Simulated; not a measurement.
`CB1C=CC=C1C1=CC=C(C2=CC=CB2C)B1C`, 35 atoms. Hardware: 2 threads of AMD EPYC 7R13 on a shared host and a share (18 GiB) of an NVIDIA H100 80GB HBM3.

Correlated methods freeze 18 core orbitals. Single mean-field runs in def2-TZVP are fitted with def2-universal-jkfit.

**Question.** How many basis functions does each of these runs have, and roughly what does it cost? PBE-D4/def2-TZVP, charge 0 triplet at the geometry of the charge 0 singlet, energy, from earlier orbitals; BLYP-D4/def2-TZVP, charge 0 singlet, energy, from earlier orbitals; HF/STO-3G, charge 0 singlet, energy; PBE-D4/def2-SVP, charge 0 singlet, energy, from earlier orbitals; PBE0-D4/def2-TZVP, charge 0 triplet at the geometry of the charge 0 singlet, energy; RPA@PBE/def2-SVP, charge 0 singlet, energy, from earlier orbitals; PBE-D4/def2-TZVP, charge 1 doublet, energy, from earlier orbitals; r2SCAN-D4/def2-TZVP, charge 0 singlet, energy, from earlier orbitals; LDA (SPW92)/def2-TZVP, charge -1 doublet at the geometry of the charge 0 singlet, energy, from earlier orbitals; PBE0-D4/def2-TZVP, charge 0 singlet, energy and forces, from earlier orbitals; PBE0-D4/def2-SVP, charge 0 singlet, energy, from earlier orbitals; PBE0-D4/def2-TZVP, charge 1 doublet at the geometry of the charge 0 singlet, energy.

**Answer.** Other jobs shared the machine, so times can vary by a factor of up to 3.

```
                                                                                                            run  functions  fitting or Cholesky vectors  wall time  peak host memory (GiB)
                                              PBE0-D4/def2-SVP, charge 0 singlet, energy, from earlier orbitals        337                         3818        9 s                    0.99
                                           r2SCAN-D4/def2-TZVP, charge 0 singlet, energy, from earlier orbitals        660                         1656        9 s                     1.1
                                               PBE-D4/def2-SVP, charge 0 singlet, energy, from earlier orbitals        337                         3818       10 s                       1
                                                                            HF/STO-3G, charge 0 singlet, energy        107                         1509       10 s                    0.75
      PBE-D4/def2-TZVP, charge 0 triplet at the geometry of the charge 0 singlet, energy, from earlier orbitals        660                         1656       12 s                     1.1
                                             BLYP-D4/def2-TZVP, charge 0 singlet, energy, from earlier orbitals        660                         1656       12 s                       1
                                  PBE0-D4/def2-TZVP, charge 0 singlet, energy and forces, from earlier orbitals        660                         1656       13 s                     1.2
                                              RPA@PBE/def2-SVP, charge 0 singlet, energy, from earlier orbitals        337                         3513       14 s                     1.7
                            PBE0-D4/def2-TZVP, charge 0 triplet at the geometry of the charge 0 singlet, energy        660                         1656       19 s                     1.3
                            PBE0-D4/def2-TZVP, charge 1 doublet at the geometry of the charge 0 singlet, energy        660                         1656       19 s                     1.2
                                              PBE-D4/def2-TZVP, charge 1 doublet, energy, from earlier orbitals        660                         1656       19 s                     1.1
LDA (SPW92)/def2-TZVP, charge -1 doublet at the geometry of the charge 0 singlet, energy, from earlier orbitals        660                         1656       24 s                     1.1
```
